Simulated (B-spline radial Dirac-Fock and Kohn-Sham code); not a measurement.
# Widths and yields of inner-shell holes in Po⁴⁺

System: Po⁴⁺ in the configuration 1s2 2s2 2p6 3s2 3p6 3d10 4s2 4p6 4d10 4f14 5s2 5p6 5d10 6s2.

The computed values come from a B-spline atomic structure program: one-electron (LDA, Dirac) transition rates at Dirac-Fock energies.

Partial widths are in eV. Coster-Kronig decay leaves a hole in the same principal shell; its rates are the weakest part of the model, often 1.5 to 2.5 times too large and more for N holes. Holes without an open Auger channel, or with an unreliable SCF state, are not listed.

```
      hole  radiative  Auger  Coster-Kronig  total  fluorescence yield  lifetime (fs)
    K (1s)       62.7   1.80              0   64.5                   ?              ?
   L1 (2s)       1.54   2.10           11.1   14.8               0.104         0.0446
L2 (2p1/2)       2.67   3.00          0.786   6.46               0.414          0.102
L3 (2p3/2)       2.32   4.12              0   6.44               0.360          0.102
   M1 (3s)     0.0635   1.38           17.5   18.9             0.00336         0.0348
M2 (3p1/2)     0.0716   1.48           11.7   13.3             0.00540         0.0497
M3 (3p3/2)     0.0776   1.93           8.90   10.9             0.00711         0.0603
M4 (3d3/2)     0.0967   2.63          0.167   2.90              0.0334          0.227
M5 (3d5/2)     0.0906   2.79              0   2.88              0.0315          0.229
   N1 (4s)    0.00275  0.276           12.9   13.2            0.000209         0.0500
N2 (4p1/2)    0.00412  0.280           12.6   12.9            0.000321         0.0512
N3 (4p3/2)    0.00282  0.309           7.43   7.74            0.000365         0.0851
N4 (4d3/2)    0.00244  0.436           6.63   7.07            0.000345         0.0931
N5 (4d5/2)    0.00202  0.496           5.98   6.47            0.000312          0.102
N6 (4f5/2)   3.43e-05  0.108              0  0.109            0.000316           6.06
N7 (4f7/2)   3.14e-05  0.104              0  0.104            0.000301           6.31
```

Question: What are the fluorescence yield and the lifetime of the K (1s) hole?

Answer: The yield is the radiative width over the total, 0.972, and the lifetime is ħ/Γ = 0.0102 fs.
